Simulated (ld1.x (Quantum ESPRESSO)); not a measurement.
## Pseudopotential generation for Pm: PAW, PBEsol, scalar-relativistic.

Input for ld1.x (Quantum ESPRESSO) 7.5:

```
&input
   title='Pm', zed=61., rel=1, dft='PBESOL', iswitch=3,
   config='[Xe] 4f5 5d1 6s1 6p0',
   nld=4, rlderiv=4.55, eminld=-5.0, emaxld=5.0, deld=0.02
 /
 &inputp
   pseudotype=3, lpaw=.true., tm=.true., lloc=-2, rcloc=3.95,
   nlcc=.true., new_core_ps=.true., rcore=1.30,
   which_augfun='PSQ', rmatch_augfun_nc=.true.,
   file_pseudopw='Pm.UPF', file_wfcaegen='ae.wfc', file_wfcncgen='nc.wfc', file_beta='beta', file_chi='chi', file_wfcusgen='us.wfc'
 /
8
5S  1  0   2.00   0.00  1.85  2.15  0.0
6S  2  0   1.00   0.00  1.85  2.15  0.0
5P  2  1   6.00   0.00  2.25  2.75  0.0
6P  3  1   0.00   0.00  2.25  2.75  0.0
5D  3  2   1.00   0.00  3.40  4.20  0.0
5D  3  2   0.00   3.65  3.40  4.20  0.0
4F  4  3   5.00   0.00  1.25  1.65  0.0
4F  4  3   0.00   0.90  1.25  1.65  0.0
 &test
   configts(1)='4f5 5s2 5p6 5d1 6s1 6p0'
 /
```

Command:

```bash
ld1.x < Pm.in > Pm.out
```

The program printed (shortened: banner, matrices, multipoles, cross overlaps and the repeated all-electron block are left out):

```
Program LD1 v.7.5
     --------------------------- All-electron run ----------------------------

     Pm
     scalar relativistic calculation

     atomic number is 61.00
     dft =PBESOL   lsd =0 sic =0 latt =0  beta=0.20 tr2=1.0E-14
     Exchange-correlation= PBESOL
                           (   1   4  10   8   0   0   0)
     mesh =1259 r(mesh) = 100.89962 a.u. xmin = -7.00 dx = 0.01250
     1 Ry =  13.60569312 eV, c = 137.03599908

     n l     nl                  e(Ry)          e(Ha)          e(eV)
     1 0     1S 1( 2.00)     -3307.7256     -1653.8628    -45003.8995
     2 0     2S 1( 2.00)      -537.7520      -268.8760     -7316.4884
     2 1     2P 1( 6.00)      -480.2695      -240.1348     -6534.4000
     3 0     3S 1( 2.00)      -117.1932       -58.5966     -1594.4943
     3 1     3P 1( 6.00)       -99.1468       -49.5734     -1348.9605
     4 0     4S 1( 2.00)       -23.2245       -11.6123      -315.9857
     4 1     4P 1( 6.00)       -17.3015        -8.6507      -235.3985
     3 2     3D 1(10.00)       -74.4029       -37.2014     -1012.3030
     5 0     5S 1( 2.00)        -2.9945        -1.4972       -40.7421
     5 1     5P 1( 6.00)        -1.5876        -0.7938       -21.5998
     4 2     4D 1(10.00)        -8.9383        -4.4692      -121.6121
     4 3     4F 1( 5.00)        -0.0831        -0.0415        -1.1302
     5 2     5D 1( 1.00)        -0.0888        -0.0444        -1.2086
     6 0     6S 1( 1.00)        -0.2327        -0.1164        -3.1662
     6 1     6P 1( 0.00)        -0.0754        -0.0377        -1.0253

     final scf error:  3.9E-15 reached in  32 iterations

     Etot =  -20033.806097 Ry,  -10016.903048 Ha, -272573.817836 eV

     Ekin =   21367.828140 Ry,   10683.914070 Ha,  290724.112384 eV
     Encl =  -48725.749566 Ry,  -24362.874783 Ha, -662947.595784 eV
     Eh   =    7774.225510 Ry,    3887.112755 Ha,  105773.726554 eV
     Exc  =    -450.110181 Ry,    -225.055090 Ha,   -6124.060989 eV

     normalization and overlap integrals

     s(1S/1S) =  1.000000  <r> =   0.0232  <r2> =    0.0007  r(max) =   0.0148
     s(2S/2S) =  1.000000  <r> =   0.0990  <r2> =    0.0116  r(max) =   0.0843
     s(2P/2P) =  1.000000  <r> =   0.0871  <r2> =    0.0093  r(max) =   0.0673
     s(3S/3S) =  1.000000  <r> =   0.2606  <r2> =    0.0776  r(max) =   0.2379
     s(3P/3P) =  1.000000  <r> =   0.2589  <r2> =    0.0777  r(max) =   0.2350
     s(4S/4S) =  1.000000  <r> =   0.5930  <r2> =    0.3968  r(max) =   0.5497
     s(4P/4P) =  1.000000  <r> =   0.6279  <r2> =    0.4484  r(max) =   0.5779
     s(3D/3D) =  1.000000  <r> =   0.2363  <r2> =    0.0657  r(max) =   0.1924
     s(5S/5S) =  1.000000  <r> =   1.4423  <r2> =    2.3428  r(max) =   1.2861
     s(5P/5P) =  1.000000  <r> =   1.7022  <r2> =    3.3017  r(max) =   1.4574
     s(4D/4D) =  1.000000  <r> =   0.6882  <r2> =    0.5499  r(max) =   0.6000
     s(4F/4F) =  1.000002  <r> =   1.0866  <r2> =    1.7352  r(max) =   0.6387
     s(5D/5D) =  1.000000  <r> =   3.6694  <r2> =   17.3364  r(max) =   2.2856
     s(6S/6S) =  1.000000  <r> =   4.5184  <r2> =   23.2807  r(max) =   3.8157
     s(6P/6P) =  1.000000  <r> =   6.4882  <r2> =   48.7484  r(max) =   5.2811

     ------------------------ End of All-electron run ------------------------

     --------------------- Generating PAW atomic setup --------------------

      Generating local potential from pseudized AE potential:
      Matching radius rcloc =   3.9500
      Enforcing V''(0)=0 (lloc=-2)

      Local pseudo, rcloc= 3.912 Estimated cut-off energy=     2.07 Ry

      Computing core charge for nlcc:

       r > 1.30 : true rho core
      Core charge pseudized with two Bessel functions
      Integrated core pseudo-charge :   9.91
      Wfc-us  5S rcutus= 2.147  Estimated cut-off energy=    11.71 Ry
      Wfc-us  6S rcutus= 2.147  Estimated cut-off energy=    22.99 Ry
      Wfc-us  5P rcutus= 2.757  Estimated cut-off energy=    11.26 Ry
      Wfc-us  6P rcutus= 2.757  Estimated cut-off energy=    20.86 Ry
      Wfc-us  5D rcutus= 4.217  Estimated cut-off energy=     6.45 Ry
      Wfc-us  5D rcutus= 4.217  Estimated cut-off energy=    12.03 Ry
      Wfc-us  4F rcutus= 1.631  Estimated cut-off energy=    59.62 Ry
      Wfc-us  4F rcutus= 1.631  Estimated cut-off energy=    91.55 Ry

     Required augmentation: PSQ   radius:    4.200000
      Problem with multipole  5  2:  5  2 l3=  4      0.0000107
      Problem with multipole  6  2:  6  2 l3=  4      0.0000249
      Problem with multipole  7  3:  8  3 l3=  2      0.0000111
      Problem with multipole  7  3:  8  3 l3=  4      0.0000171
      Problem with multipole  7  3:  8  3 l3=  6      0.0000261

     Q pseudized with Bessel functions
     Expected ecutrho=     395.4018 due to l1=  3   l2=  3

     Estimated PAW energy = -561.530334 Ryd

     ------------------- End of pseudopotential generation -------------------

     Computing logarithmic derivative in   4.57403
     Computing logarithmic derivative in   4.57403
     Computing the partial wave expansion
     R is outside the sphere for l=    0 j= 0.00
     R is outside the sphere for l=    0 j= 0.00
     R is outside the sphere for l=    1 j= 0.00
     R is outside the sphere for l=    1 j= 0.00
     R is outside the sphere for l=    2 j= 0.00
     R is outside the sphere for l=    2 j= 0.00
     R is outside the sphere for l=    3 j= 0.00
     R is outside the sphere for l=    3 j= 0.00

     ---------------------- Testing the pseudopotential ----------------------

     Pm
     scalar relativistic calculation

     atomic number is 61.00   valence charge is 15.00
     dft = SLA  PW   PSX  PSC   lsd =0 sic =0 latt =0  beta=0.20 tr2=1.0E-14
     mesh =1259 r(mesh) = 100.89962 xmin = -7.00 dx = 0.01250

     n l     nl             e AE (Ry)        e PS (Ry)    De AE-PS (Ry)
     4 3     4F   1( 5.00)       -0.08307       -0.08342        0.00035
     1 0     5S   1( 2.00)       -2.99449       -2.99473        0.00024
     2 1     5P   1( 6.00)       -1.58756       -1.58777        0.00021
     3 2     5D   1( 1.00)       -0.08883       -0.08895        0.00011
     2 0     6S   1( 1.00)       -0.23271       -0.23279        0.00008
     3 1     6P   1( 0.00)       -0.07536       -0.07542        0.00006

     eps = 6.4E-15  iter = 16

     Etot =  -20033.806097 Ry,  -10016.903048 Ha, -272573.817836 eV
     Etotps =  -561.530350 Ry,    -280.765175 Ha,   -7640.009627 eV

     Ekin =     265.869329 Ry,     132.934665 Ha,    3617.336505 eV
     Encl =    -501.985914 Ry,    -250.992957 Ha,   -6829.866293 eV
     Ehrt =     124.695696 Ry,      62.347848 Ha,    1696.571370 eV
     Ecxc =    -450.109462 Ry,    -225.054731 Ha,   -6124.051209 eV
     (Ecc =     -20.120942 Ry,     -10.060471 Ha,    -273.759358 eV)

     ---------------------- End of pseudopotential test ----------------------
```

Generation and configuration tests took about 2.4 s on one core of a shared server CPU.

Transferability test of the new file with ld1.x, input:

```
&input
   title='Pm', zed=61., rel=1, dft='PBESOL', iswitch=2,
   config='[Xe] 4f5 5d1 6s1 6p0'
 /
 &test
   file_pseudo='Pm.UPF', nconf=8,
   configts(1)='4f5 5s2 5p6 5d1 6s1 6p0',
   configts(2)='4f5 5s2 5p6 5d0 6s2 6p0',
   configts(3)='4f5 5s2 5p6 5d0 6s1 6p0',
   configts(4)='4f5 5s2 5p6 5d0 6s0 6p0',
   configts(5)='4f4 5s2 5p6 5d1 6s2 6p0',
   configts(6)='4f5 5s2 5p6 5d0 6s0 6p2',
   configts(7)='4f5 5s2 5p6 5d0 6s1.5 6p0',
   configts(8)='4f5 5s2 5p6 5d0.5 6s1.5 6p0'
 /
```

```bash
ld1.x < Pm.test.in > Pm.test.out
```

Pseudopotential blocks of its output, shortened (energy terms left out):

```
     ---------------------- Testing the pseudopotential ----------------------

     n l     nl             e AE (Ry)        e PS (Ry)    De AE-PS (Ry)
     4 3     4F   1( 5.00)       -0.08307       -0.08342        0.00035
     1 0     5S   1( 2.00)       -2.99449       -2.99473        0.00024
     2 1     5P   1( 6.00)       -1.58756       -1.58777        0.00021
     3 2     5D   1( 1.00)       -0.08883       -0.08895        0.00011
     2 0     6S   1( 1.00)       -0.23271       -0.23279        0.00008
     3 1     6P   1( 0.00)       -0.07536       -0.07542        0.00006

     eps = 9.2E-15  iter = 21

     Etot =  -20033.806097 Ry,  -10016.903048 Ha, -272573.817836 eV
     Etotps =  -561.530351 Ry,    -280.765175 Ha,   -7640.009633 eV

     ---------------------- End of pseudopotential test ----------------------
```

The test run then stopped with an error in new_paw_hamiltonian: “negative rho”.
